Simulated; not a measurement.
`C[SiH](C)[SiH2]F` + H₂ → `C[SiH2]C` + `F[SiH3]` at 400 K and 1 bar (hydrogenolysis of the Si–Si bond).

Program: an electronic-structure code. Geometries: PBE0-D4/def2-TZVP. ΔE: electronic, gas phase. CCSD(T)/CBS is the MP2 limit (def2-TZVPP, def2-QZVPP) plus CCSD(T) − MP2 in def2-TZVPP, frozen cores. This one scheme is used for every species. Each species was taken in one conformer, which may not be the lowest.

```tsv
species	CCSD(T)/CBS energy (Eh)	H − E (kJ/mol)	S (J/(mol·K))
`C[SiH](C)[SiH2]F`	-759.55313	310.7	433.4
H₂	-1.17544	38.0	139.0
`C[SiH2]C`	-370.01595	264.2	327.2
`F[SiH3]`	-390.72345	88.0	253.9
```

H − E and S are ideal-gas, rigid-rotor, harmonic terms from PBE0-D4/def2-TZVP, for one conformer and one mirror image of each species. For small species the MP2-based limit differs from directly extrapolated CCSD(T) by up to some mEh (0.8 for H₂); such offsets cancel only in part. 1 Eh = 2625.50 kJ/mol, R = 8.31446 J/(mol·K).

**Question.** By hand: ΔE, ΔH, ΔS and ΔG.

**Answer.** ΔE = (-370.01595) + (-390.72345) − (-759.55313) − (-1.17544) = -0.01083 Eh = -28.4 kJ/mol. Δ(H − E) = 264.2 + 88.0 − 310.7 − 38.0 = 3.5, so ΔH = -24.9 kJ/mol. ΔS = 327.2 + 253.9 − 433.4 − 139.0 = 8.7 J/(mol·K). ΔG = -24.9 − 400 × (8.7)/1000 = -28.4 kJ/mol.

**Question.** By hand: the equilibrium constant, and the temperature at which ΔG would vanish if ΔH and ΔS stayed fixed.

**Answer.** log₁₀ K = −ΔG/(RT ln 10) = 3.7. ΔH and −TΔS have one sign here, so there is no such temperature.

The number of gas molecules stays the same, so ΔS is small and ΔH decides. A doubt of 5 kJ/mol in ΔE shifts log₁₀ K by 0.7 here. Other conformers and mirror images would add mixing entropy, several J/(mol·K) or more a flexible species. Modes under 60 cm⁻¹, often nearly free rotors, make the harmonic entropy too high. These are equilibria of isolated gas molecules and say nothing of rates. Largest T1 diagnostic: 0.011 (customary marks: 0.02 for closed shells, 0.045 for open ones).

ΔS is within the doubt of such terms, so its sign, and with it that verdict, could turn.

Wall-clock times of runs on species here (2 to 14 atoms): PBE0-D4/def2-TZVPP single point (4 runs), 0.05 to 7.5 s each on 2 to 4 threads; PBE0-D4/def2-TZVP relaxation (4 runs), 0.15 to 58 s each on 2 to 4 threads; CCSD(T)/def2-QZVPP single point (2 runs), 0.15 to 13 s each on 2 threads; CCSD(T)/def2-TZVPP single point (4 runs), 0.1 s to 24 min each on 2 to 4 threads; MP2/def2-QZVPP single point (2 runs), 17 to 56 s each on 2 to 4 threads; PBE0-D4/def2-TZVP vibrational analysis (4 runs), 0.15 s to 6.3 min each on 2 to 4 threads. The processor was Arm Neoverse N1 (where recorded). Some hosts were shared, and the program was a development build.
